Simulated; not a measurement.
Reactions of FGeH5O2Si (`[OH][Ge]([OH])([F])[SiH3]`).

Program: an electronic-structure code. Geometries: PBE0-D4/def2-TZVP. ΔE: electronic, gas phase. CBS: MP2 limit from def2 TZ/QZ plus the TZ coupled-cluster correction, frozen cores. This one scheme is used for every species, atoms too. For atomizations the MP2-based limit and the directly extrapolated one differ by several kJ/mol either way, and by 10 to 25 for some Ge, Se and Sn compounds, so smaller differences from it don't rank the levels. Functionals use def2-TZVPP. Open shells (•) are unrestricted, without spin–orbit coupling. Spin–orbit coupling would lower the free atoms: a little for F, O, Si; clearly for Ge. def2 core potentials past Kr. Bonds to Ge, Mo, Sn are less sure, by a few kJ/mol each and by 10 to 20 or more in all where they break to atoms, as the def2 sets lack core-valence functions. Scalar relativity is left out up to krypton. Each species was taken in one conformer, which may not be the lowest.

```
                                                                                                                     reaction  ωB97M-V (kcal/mol)  PBE0-D4 (kcal/mol)  MP2/CBS(def2) (kcal/mol)
                              `[OH][Ge]([OH])([F])[SiH3]` + `[AlH2][SiH2]Cl` → `[AlH2][SiH]([SiH3])Cl` + `[OH][GeH]([OH])[F]`                 2.8                 1.3                       2.3
`[OH][Ge]([OH])([F])[SiH3]` + `[O]=[Mo]([OH])([OH])([F])[Cl]` → `[OH][Ge]([OH])([SiH3])[Cl]` + `[O]=[Mo]([OH])([OH])([F])[F]`                -4.7                -4.6                       0.8
                                                      `[OH][Ge]([OH])([F])[SiH3]` + CH₄ → `[CH3][Ge]([OH])([OH])[SiH3]` + H–F                23.4                21.5                      20.3
                                `[OH][Ge]([OH])([F])[SiH3]` + `C[Si](N)(O)F` → `[OH][Ge]([OH])([F])[F]` + `C[Si](N)(O)[SiH3]`                32.3                30.1                      32.6
                                                               `[OH][Ge]([OH])([F])[SiH3]` → `[OH][Ge]([OH])[F]`• + `[SiH3]`•                76.5                74.2                      80.6
                                                        `[OH][Ge]([OH])([F])[SiH3]` + CH₄ → `[CH3][Ge]([OH])([OH])[F]` + SiH₄                 3.4                 5.4                       2.6
                                                       `[OH][Ge]([OH])([F])[SiH3]` + HCl → `[OH][Ge]([OH])([SiH3])[Cl]` + H–F                -1.3                -3.2                      -3.9
                                                                   `[OH][Ge]([OH])([F])[SiH3]` → F• + Ge• + 5 H• + 2 O• + Si•               805.4               793.6                     831.0
                `[OH][Ge]([OH])([F])[SiH3]` + `[CH3][SnH]([F])[SiH3]` → `[CH3][Ge]([OH])([OH])[SiH3]` + `[F][SnH]([F])[SiH3]`                 3.3                 3.0                       3.0
                                                               `[OH][Ge]([OH])([F])[SiH3]` + H₂ → `[OH][GeH]([OH])[F]` + SiH₄                -1.2                 0.6                       0.0
```

**Question.** Give the CCSD(T)/CBS values in the same order. (An estimate is asked.)

**Answer.** The calculation gave: 2.3, -1.8, 20.9, 32.1, 80.2, 3.2, -2.4, 813.7, 2.8, -0.4 kcal/mol.

Largest T1 diagnostic: 0.024, for `[O]=[Mo]([OH])([OH])([F])[Cl]`.

Wall times of runs on species here (2 to 14 atoms): PBE0-D4/def2-TZVPP single point (21 runs), 0.05 to 6.5 s each on 2 to 4 threads, plus one NVIDIA H100 GPU for 2 of the runs; B97M-V/def2-TZVPP single point (18 runs), 0.15 to 21 s each on 2 to 4 threads; wB97M-V/def2-TZVPP single point (21 runs), 0.15 s to 2.9 min each on 2 to 4 threads, plus one NVIDIA H100 GPU for 2 of the runs; PBE0-D4/def2-TZVP relaxation (21 runs), 0.15 s to 3.1 min each on 2 to 4 threads, plus one NVIDIA H100 GPU for 3 of the runs; CCSD(T)/def2-TZVPP single point (21 runs), 0.1 s to 9.3 min each on 2 to 4 threads, plus one NVIDIA H100 GPU for 4 of the runs; PBE0-D4/def2-TZVP vibrational analysis (18 runs), 0.15 s to 4.3 min each on 2 to 4 threads. They ran on various AMD EPYC, Arm Neoverse and Intel Xeon processors (where recorded). Some hosts and some GPUs were shared, and the program was a development build.
